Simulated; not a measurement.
Values are calculated unless marked as measured or tabulated.
Question: The hassium ion Hs+, 107 electrons, occupied as [Rn] 5f13 6d6 7s2 (not the ground configuration). Code: a radial shooting solver on a logarithmic mesh with Libxc functionals. Model: scalar-relativistic Kohn-Sham, BLYP, spin-polarised, spherical densities, finite nucleus; open shells are filled with parallel spins first (spin-orbit coupling, left out, can overturn this in heavy ions); Fermi nuclear charge, rms radius 5.97 fm (estimated from 0.836 A^(1/3) + 0.57 fm). Some entries of the table are withheld. Estimate them.

| orbital | occ. | eigenvalue (eV) | <r> (bohr) | <1/r> (bohr^-1) |
|---|---|---|---|---|
| 1s down | 1 | -174154.6 | 0.01051 | 170.6 |
| 1s up | 1 | -174154.6 | 0.01051 | 170.6 |
| 2s up | 1 | -34837.62 | 0.04408 | 40.31 |
| 2s down | 1 | -34837.49 | 0.04408 | 40.31 |
| 2p up | 3 | -26848.68 | 0.04358 | 29.84 |
| 2p down | 3 | -26848.56 | 0.04358 | 29.84 |
| 3s up | 1 | -9248.783 | 0.1147 | 14.50 |
| 3s down | 1 | -9248.508 | 0.1147 | 14.50 |
| 3p up | 3 | -7104.776 | 0.1231 | 11.65 |
| 3p down | 3 | -7104.475 | 0.1231 | 11.65 |
| 3d up | 5 | -5698.153 | 0.1133 | 10.56 |
| 3d down | 5 | -5697.861 | 0.1133 | 10.56 |
| 4s up | 1 | -2593.503 | 0.2449 | 6.353 |
| 4s down | 1 | -2593.251 | 0.2449 | 6.353 |
| 4p up | 3 | -1898.469 | 0.2720 | 5.268 |
| 4p down | 3 | -1898.257 | 0.2720 | 5.268 |
| 4d up | 5 | -1362.720 | 0.2808 | 4.727 |
| 4d down | 5 | -1362.473 | 0.2808 | 4.727 |
| 4f up | 7 | -850.1240 | 0.2679 | 4.377 |
| 4f down | 7 | -849.7990 | 0.2678 | 4.377 |
| 5s up | 1 | -656.0473 | 0.4871 | 2.992 |
| 5s down | 1 | -655.1735 | 0.4870 | 2.993 |
| 5p up | 3 | -427.1419 | 0.5593 | 2.482 |
| 5p down | 3 | -426.1538 | 0.5592 | 2.482 |
| 5d up | 5 | -235.4429 | 0.6348 | 2.111 |
| 5d down | 5 | -234.4068 | 0.6345 | 2.112 |
| 6s up | 1 | -119.2948 | 1.017 | 1.332 |
| 6s down | 1 | -117.7815 | 1.014 | 1.337 |
| 6p up | 3 | -60.4822 | 1.272 | 1.028 |
| 5f up | 7 | -59.1378 | 0.7900 | (1) |
| 6p down | 3 | -58.4201 | 1.268 | 1.033 |
| 5f down | 6 | -57.9171 | 0.7873 | (2) |
| 7s up | 1 | -16.6007 | 2.534 | 0.5003 |
| 6d up | 5 | -16.0070 | 1.873 | 0.6852 |
| 7s down | 1 | -15.1101 | 2.617 | 0.4825 |
| 6d down | 1 | -13.8540 | 1.921 | 0.6731 |

Answer: 
(1) 5f up <1/r> (bohr^-1): 1.648
(2) 5f down <1/r> (bohr^-1): 1.653

The run behind this took 0.41 s of wall time on one thread (processor not recorded).
